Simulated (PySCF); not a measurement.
**Electron correlation in Se²⁺ (selenium, charge +2)**

[Ar] 3d10 4s1 4p2 4d1, one real determinant (an excited configuration). All numbers are calculated (PySCF 2.14, no relativity, point nucleus, in dyall-av2z (16s12p8d, 92 functions)). Frozen: [Ar] 3d10; 4 electrons correlated; the 33 highest virtual orbitals of each spin left out.

| level | correlation energy (mhartree) |
| --- | --- |
| CCSD | -40.73 |
| (T) | -3.73 |
| CCSD(T) | -44.46 |

Diagnostics: T1 = 0.10, D1 = 0.2882, largest double amplitude 0.512.

Is a single reference adequate?

Not fully. The real determinant used has ⟨L²⟩ near 8 against 12 for a pure F term, so it mixes terms. The outer electron is Rydberg-like, and this basis confines it to a smaller radius and binds it less than a complete one would. T1 exceeds 0.03, a sign that the reference determinant is poor. A double-excitation amplitude exceeds 0.15, a sign of near-degeneracy.

The reference is one real determinant that mixes LS terms of this configuration.
